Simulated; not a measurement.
Results of a calculation; reference values are marked as such.
Ionisation ladder of europium, from Eu22+ to Eu43+. Each ion is in the ground configuration listed by NIST, and IE = E(next ion) - E(this ion). Code: a radial shooting solver on a logarithmic mesh with Libxc functionals. Model: non-relativistic Kohn-Sham, TPSS, spin-polarised, spherical densities, point nucleus; open shells are filled with parallel spins first (spin-orbit coupling, left out, can overturn this in heavy ions); meta-GGA in the generalised Kohn-Sham scheme; relativity is left out, which matters for an element this heavy.

[
 {"species": "Eu22+", "configuration": "[Kr] 4d5", "E (hartree)": "-10222.9888", "IE, Delta-SCF (eV)": "718.53", "<r> HOMO (bohr)": "0.567", "IE, NIST (eV)": "709", "kind": "theory", "error (eV)": "+9.5"},
 {"species": "Eu23+", "configuration": "[Kr] 4d4", "E (hartree)": "-10196.5834", "IE, Delta-SCF (eV)": "757.73", "<r> HOMO (bohr)": "0.561", "IE, NIST (eV)": "755", "kind": "theory", "error (eV)": "+2.7"},
 {"species": "Eu24+", "configuration": "[Kr] 4d3", "E (hartree)": "-10168.7374", "IE, Delta-SCF (eV)": "797.39", "<r> HOMO (bohr)": "0.556", "IE, NIST (eV)": "795", "kind": "theory", "error (eV)": "+2.4"},
 {"species": "Eu25+", "configuration": "[Kr] 4d2", "E (hartree)": "-10139.4338", "IE, Delta-SCF (eV)": "837.48", "<r> HOMO (bohr)": "0.550", "IE, NIST (eV)": "838", "kind": "theory", "error (eV)": "-0.5"},
 {"species": "Eu26+", "configuration": "[Kr] 4d1", "E (hartree)": "-10108.6572", "IE, Delta-SCF (eV)": "877.92", "<r> HOMO (bohr)": "0.545", "IE, NIST (eV)": "879", "kind": "theory", "error (eV)": "-1.1"},
 {"species": "Eu27+", "configuration": "[Kr]", "E (hartree)": "-10076.3943", "IE, Delta-SCF (eV)": "1033.0", "<r> HOMO (bohr)": "0.542", "IE, NIST (eV)": "1037", "kind": "theory", "error (eV)": "-4.0"},
 {"species": "Eu28+", "configuration": "[Ar] 3d10 4s2 4p5", "E (hartree)": "-10038.4333", "IE, Delta-SCF (eV)": "1073.0", "<r> HOMO (bohr)": "0.538", "IE, NIST (eV)": "1078", "kind": "theory", "error (eV)": "-5.0"},
 {"species": "Eu29+", "configuration": "[Ar] 3d10 4s2 4p4", "E (hartree)": "-9999.0011", "IE, Delta-SCF (eV)": "1112.4", "<r> HOMO (bohr)": "0.535", "IE, NIST (eV)": "1124", "kind": "theory", "error (eV)": "-11.6"},
 {"species": "Eu30+", "configuration": "[Ar] 3d10 4s2 4p3", "E (hartree)": "-9958.1206", "IE, Delta-SCF (eV)": "1165.6", "<r> HOMO (bohr)": "0.530", "IE, NIST (eV)": "1167", "kind": "theory", "error (eV)": "-1.4"},
 {"species": "Eu31+", "configuration": "[Ar] 3d10 4s2 4p2", "E (hartree)": "-9915.2846", "IE, Delta-SCF (eV)": "1207.0", "<r> HOMO (bohr)": "0.526", "IE, NIST (eV)": "1249", "kind": "theory", "error (eV)": "-42.0"},
 {"species": "Eu32+", "configuration": "[Ar] 3d10 4s2 4p1", "E (hartree)": "-9870.9295", "IE, Delta-SCF (eV)": "1247.6", "<r> HOMO (bohr)": "0.523", "IE, NIST (eV)": "1296", "kind": "theory", "error (eV)": "-48.4"},
 {"species": "Eu33+", "configuration": "[Ar] 3d10 4s2", "E (hartree)": "-9825.0805", "IE, Delta-SCF (eV)": "1351.7", "<r> HOMO (bohr)": "0.520", "IE, NIST (eV)": "1406", "kind": "theory", "error (eV)": "-54.3"},
 {"species": "Eu34+", "configuration": "[Ar] 3d10 4s1", "E (hartree)": "-9775.4073", "IE, Delta-SCF (eV)": "1397.7", "<r> HOMO (bohr)": "0.517", "IE, NIST (eV)": "1456.1", "kind": "semi-emp.", "error (eV)": "-58.3"},
 {"species": "Eu35+", "configuration": "[Ar] 3d10", "E (hartree)": "-9724.0423", "IE, Delta-SCF (eV)": "2507.3", "<r> HOMO (bohr)": "0.220", "IE, NIST (eV)": "2495", "kind": "theory", "error (eV)": "+12.3"},
 {"species": "Eu36+", "configuration": "[Ar] 3d9", "E (hartree)": "-9631.9017", "IE, Delta-SCF (eV)": "2607.1", "<r> HOMO (bohr)": "0.218", "IE, NIST (eV)": "2591", "kind": "theory", "error (eV)": "+16.1"},
 {"species": "Eu37+", "configuration": "[Ar] 3d8", "E (hartree)": "-9536.0934", "IE, Delta-SCF (eV)": "2707.9", "<r> HOMO (bohr)": "0.216", "IE, NIST (eV)": "2697", "kind": "theory", "error (eV)": "+10.9"},
 {"species": "Eu38+", "configuration": "[Ar] 3d7", "E (hartree)": "-9436.5782", "IE, Delta-SCF (eV)": "2809.8", "<r> HOMO (bohr)": "0.214", "IE, NIST (eV)": "2807", "kind": "theory", "error (eV)": "+2.8"},
 {"species": "Eu39+", "configuration": "[Ar] 3d6", "E (hartree)": "-9333.3211", "IE, Delta-SCF (eV)": "2912.3", "<r> HOMO (bohr)": "0.212", "IE, NIST (eV)": "2914", "kind": "theory", "error (eV)": "-1.7"},
 {"species": "Eu40+", "configuration": "[Ar] 3d5", "E (hartree)": "-9226.2946", "IE, Delta-SCF (eV)": "3047.6", "<r> HOMO (bohr)": "0.210", "IE, NIST (eV)": "3022", "kind": "theory", "error (eV)": "+25.6"},
 {"species": "Eu41+", "configuration": "[Ar] 3d4", "E (hartree)": "-9114.2957", "IE, Delta-SCF (eV)": "3155.2", "<r> HOMO (bohr)": "0.208", "IE, NIST (eV)": "3168", "kind": "theory", "error (eV)": "-12.8"},
 {"species": "Eu42+", "configuration": "[Ar] 3d3", "E (hartree)": "-8998.3429", "IE, Delta-SCF (eV)": "3263.8", "<r> HOMO (bohr)": "0.206", "IE, NIST (eV)": "3279", "kind": "theory", "error (eV)": "-15.2"},
 {"species": "Eu43+", "configuration": "[Ar] 3d2", "E (hartree)": "-8878.3995", "IE, Delta-SCF (eV)": "3373.3", "<r> HOMO (bohr)": "0.204", "IE, NIST (eV)": "3398", "kind": "theory", "error (eV)": "-24.7"}
]

Reference values: NIST Atomic Spectra Database (exp. = measured, semi-emp. = semi-empirical, theory = theoretical value adopted there). The ionisation energy per charge of the ion left behind rises most, in proportion, at Eu35+ ([Ar] 3d10), from 39.935 to 69.646 eV. Relativity is left out here, which matters for elements this heavy. Open shells are spherical and high-spin; term and fine-structure splittings are not resolved.

Cost: 23 timed runs behind this took 0.1 to 0.15 s of wall time each (median 0.11 s), on one thread (processor not recorded).
